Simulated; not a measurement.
Results at the PBE0-D4/def2-TZVP geometry: size of the dipole moment (B3LYP/def2-TZVPP) 2.18 D; size of the dipole moment (ωB97M-V/def2-TZVPP) 2.20 D; HOMO energy (ωB97M-V/def2-TZVPP) -10.74 eV.

Each molecule was computed in one conformer, which needn't be the lowest.

Which molecule gave them?
A. `CO[SiH2][SiH2]F`
B. `O[SiH2]C[SiH2]F`
C. `F[SiH2]OC[SiH3]`
D. `O[Si](F)(F)S[Si](O)(F)F`

B. The others give `F[SiH2]OC[SiH3]`: 1.24, 1.24, -10.82; `O[Si](F)(F)S[Si](O)(F)F`: 3.00, 2.98, -10.87; `CO[SiH2][SiH2]F`: 0.44, 0.44, -9.82.

B3LYP here is the variant with VWN-RPA as its local correlation; programs differ in this.

Wall times of runs on species here: PBE0-D4/def2-TZVP vibrational analysis (2 runs), 1.8 to 2.1 min each. They ran on 3 to 4 threads of Intel Xeon 6975P-C (where recorded), plus one NVIDIA H100 GPU for one of the runs. Some shared hosts and GPUs; development build.
